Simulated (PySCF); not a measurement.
Spectra and structures to be paired. Theory: PySCF, TDDFT B3LYP/def2-SVPD, vertical, gas phase, core orbitals frozen in the response. Geometries: GFN2-xTB; one conformer of each isolated species. Triplets are in the Tamm–Dancoff approximation.

A. `CN1CCCN1`
B. `c12n(nnc2)cccc1`
C. `C1[SiH](C[SiH2]1)C(F)(F)F`
D. `N(=C(C)C)NC`
E. `N#C[C@@]1(F)[C@H](F)[C@@H]1F`

Lowest singlet levels (six at most, fewer where fewer were computed) with oscillator strengths:

1. 300 nm (f 0.045); 261 nm (f 0.000); 250 nm (f 0.062); 230 nm (f 0.004); 210 nm (f 0.001); 197 nm (f 0.570); T1 3.05 eV
2. 195 nm (f 0.000); 177 nm (f 0.022); 175 nm (f 0.002); 170 nm (f 0.024); 168 nm (f 0.002); 168 nm (f 0.189); T1 6.16 eV
3. 223 nm (f 0.015); 206 nm (f 0.012); 196 nm (f 0.000); 188 nm (f 0.014); 184 nm (f 0.008); 182 nm (f 0.015); T1 5.48 eV
4. 214 nm (f 0.000); 195 nm (f 0.003); 167 nm (f 0.032); 165 nm (f 0.004); 158 nm (f 0.008); 157 nm (f 0.010); T1 5.41 eV
5. 242 nm (f 0.004); 212 nm (f 0.101); 209 nm (f 0.196); 204 nm (f 0.002); 201 nm (f 0.071); 188 nm (f 0.007); T1 3.91 eV

**Question.** Which spectrum belongs to which structure?

**Answer.** 1 = B, 2 = C, 3 = A, 4 = E, 5 = D.
- A: S1 at 5.55 eV, HOMO→LUMO (98%); Löwdin shares by element: HOMO nitrogen 65%, carbon 14% or more (atoms not listed hold the other 20%); LUMO carbon 44% (atoms not listed hold the other 56%); HOMO -6.17 and LUMO 0.31 eV.
- B: S1 at 4.14 eV, HOMO→LUMO (94%); Löwdin shares by element: HOMO carbon 42% or more, nitrogen 19% or more (atoms not listed hold the other 39%); LUMO carbon 69% or more (atoms not listed hold the other 31%); HOMO -6.43 and LUMO -1.69 eV; point group Cs, 1 of its 6 listed states under f = 0.0005.
- C: S1 at 6.37 eV, HOMO→LUMO (99%); Löwdin shares by element: HOMO carbon 37% or more, silicon 31% (atoms not listed hold the other 32%); LUMO silicon 38%, carbon 22% or more (atoms not listed hold the other 41%); HOMO -8.16 and LUMO -0.67 eV; point group Cs, 1 of its 6 listed states under f = 0.0005.
- D: S1 at 5.12 eV, HOMO→LUMO (94%); Löwdin shares by element: HOMO nitrogen 56%, carbon 25% or more (atoms not listed hold the other 19%); LUMO carbon 30% or more, hydrogen 22% or more (atoms not listed hold the other 49%); HOMO -5.72 and LUMO 0.34 eV.
- E: S1 at 5.79 eV, HOMO→LUMO (98%); Löwdin shares by element: HOMO carbon 31% or more, nitrogen 17%, fluorine 12% or more (atoms not listed hold the other 40%); LUMO carbon 32% or more, nitrogen 18%, fluorine 11% or more (atoms not listed hold the other 39%); HOMO -8.97 and LUMO -1.82 eV; point group Cs, 1 of its 6 listed states under f = 0.0005.

Cost: 5 timed runs behind this (TDDFT B3LYP/def2-SVPD; inputs of 10 to 16 atoms) needed 21 to 86 s of wall time each (median 38 s), on one thread of various Arm Neoverse and Intel Xeon processors (where recorded). Some hosts were shared with other jobs.
